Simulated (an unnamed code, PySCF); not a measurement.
Molecule: BiBr, charge 0, multiplicity 3. SMILES: [Br][Bi]
Geometry: optimised at B3LYP-D3(BJ)/def2-TZVP (unnamed code).

Wanted: vertical ionisation energy (to the doublet state of charge +1; each state is the SCF solution reached for its spin), in eV. Frozen core in correlated methods unless marked; unrestricted references for open shells; no spin-orbit coupling. The frozen core is the preceding noble-gas configuration, with the filled d and f shells of earlier blocks. Past Kr the def2 sets carry scalar-relativistic core potentials. CBS marks a two-point X^-3 extrapolation of the correlation energy; Hartree-Fock from the larger set.

```csv
level,program,vertical ionisation energy (eV),minus last row
SVWN5/def2-TZVPD,unnamed code,8.28,-0.09
PBE0/def2-TZVPD,unnamed code,8.36,-0.01
BHLYP/def2-TZVPD,unnamed code,8.37,0.00
wB97X-V/def2-TZVPD,unnamed code,8.33,-0.04
CCSD(T)/def2-SVPD,unnamed code,8.18,-0.19
CCSD(T)/def2-QZVPPD,unnamed code,8.32,-0.05
"CCSD(T)/CBS(def2-TZVPPD,def2-QZVPPD)",unnamed code,8.37,0.00
```

For comparison, minus the highest occupied orbital energy (PySCF): 5.23 eV at TPSS/def2-TZVPD, 6.83 eV at MN15/def2-TZVPD, 8.78 eV at HF/def2-TZVPD.
